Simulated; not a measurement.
Values are calculated unless marked as measured or tabulated.
Q: The mean radii <r> (bohr) of the occupied orbitals of an atom or ion are listed with their occupations. Level of theory: Dirac Kohn-Sham, PBE, spin-unpolarised, spherical densities, finite nucleus; Fermi nuclear charge, rms radius of each element as measured or else 0.836 A^(1/3) + 0.57 fm (a radial shooting solver on a logarithmic mesh with Libxc functionals).

orbital  occ.      <r>
1s1/2       2  0.01388
2s1/2       2  0.05750
2p1/2       2  0.04660
2p3/2       4  0.05669
3s1/2       2   0.1496
3p1/2       2   0.1406
3p3/2       4   0.1588
3d3/2       4   0.1370
3d5/2       6   0.1424
4s1/2       2   0.3258
4p1/2       2   0.3242
4p3/2       4   0.3605
4d3/2       4   0.3579
4d5/2       6   0.3688
4f5/2       6   0.3597
4f7/2       8   0.3651
5s1/2       2   0.6831
5p1/2       2   0.7118
5p3/2       4   0.7910
5d3/2       4   0.8917
5d5/2       6   0.9202
6s1/2       2    1.507
6p1/2       2    1.677
6p3/2       4    1.887
5f5/2       2    1.478

Name the element and its charge. Open shells, if any, fill j = l - 1/2 first.

A: Z = 91, protactinium, charge +3: Pa3+ in [Rn] 5f2. The 1s radius gives Z: for a bare nucleus <r> = (2 gamma + 1)/(2Z) with gamma = sqrt(1 - (Z/c)^2), 0.01371 bohr for Z = 91, and screening makes it slightly larger (0.01388 here). The occupations add up to 88, and the charge is Z minus that.

The calculation behind this took 0.17 s of wall time on one thread (processor not recorded).
